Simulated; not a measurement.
The structure below was handed to an optimiser as a first guess. [TiCl3(OSiH3)]+ (intended: bonds 3 Cl–Ti, 3 H–Si, 1 O–Si, 1 O–Ti), positions of Cl3 and O5 exchanged.

```xyz
9

Ti    -0.9289     0.9204     0.7108
Cl    -0.7563     3.0438     0.8389
Cl     0.0896     0.2141    -0.4420
Cl    -2.9768     0.4557     0.3889
O     -0.4833     0.1827     2.6523
Si     1.0778    -0.9795    -0.9439
H      2.1927    -1.0107     0.0184
H      1.5159    -0.6155    -2.2977
H      0.2694    -2.2109    -0.9257
```
Charge +1, spin multiplicity 2.

**Question.** What does the optimisation end at, by PBE0/def2-TZVP, unrestricted as run?

**Answer.** After 29 energy evaluations the energy has fallen by 1105.7 kJ/mol and the exchange is not undone: it ends as an isomer of the intended ion, with Cl3 bridging Ti1 and Si6 and O5 bound to Ti1 alone. The Ti1···Si6 distance across the bridge grows from 3.22 to 3.74 Å. The end point (Cs): very flat minimum (lowest mode 14 cm⁻¹; its symmetry is not resolved).

Final geometry:
```xyz
9

Ti    -1.2019     1.0681     0.7995
Cl    -0.6002     2.9662     1.5712
Cl    -0.0898     0.5861    -1.2617
Cl    -3.2851     0.6166     0.6715
O     -0.5461    -0.1080     1.9144
Si     1.2892    -1.1103    -0.9499
H      2.2044    -0.5991     0.0830
H      1.8446    -1.2301    -2.3068
H      0.3850    -2.1894    -0.5212
```

Another start of this set ends 118.9 kJ/mol lower at this level (bonds 3 Cl–Ti, 3 H–Si, 1 O–Si, 1 O–Ti; C1). At the end point <S²> = 0.77. The multiplicity was held at 2; other spin states were not compared, and one may lie lower. Bonds are judged by distance (1.2 times the sum of covalent radii, 1.32 for bridging hydrogen, 1.5 where pieces are held stiffly; atoms across a flat four-ring of two O, N, S or halogen bridges, and doubly bridged s-block atoms, are not joined).
